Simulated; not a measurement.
Cl$_{3}$MoO (SMILES [O]=[Mo]([Cl])([Cl])[Cl]), doublet (typed; the unrestricted solution is spin-contaminated, and was not checked for stability or against lower states, so it may not be the lowest), at a GFN2-xTB geometry (such geometries of metal compounds can be far from the true shape) (the multiplicity is a formal guess) (core potentials on Mo), with bond 5-1 at 1.25 times its length.

The program was given this input:
Input:
```yaml
crystal:
  periodic: [false, false, false]
  atoms:
    - {symbol: Mo, position_ang: [0.38642121, -0.08118934, -0.01229997]}
    - {symbol: O, position_ang: [1.59381395, -0.79626759, -0.84841018]}
    - {symbol: Cl, position_ang: [0.47627775, 0.96715298, 1.82988382]}
    - {symbol: Cl, position_ang: [-0.83372497, 1.14356481, -1.47491885]}
    - {symbol: Cl, position_ang: [-1.78069350, -1.89897543, 0.09641878]}
basis:
  gaussian:
    orbitals: def2-SV_P_.json
hamiltonian:
  xc: hf
magnetization: {spin_polarized: true, initial_magnetization: 1}
scf: {lower_state_search: off}
```
The basis file holds def2-SV(P) in the JSON format of the Basis Set Exchange.

Q: What <S^2> does HF/def2-SV(P) give?

A: 1.507

Q: What is the computed number of basis functions (HF/def2-SV(P))?

A: 92

Q: Predict the total energy from HF/def2-SV(P).

A: -1520.424494 Ha
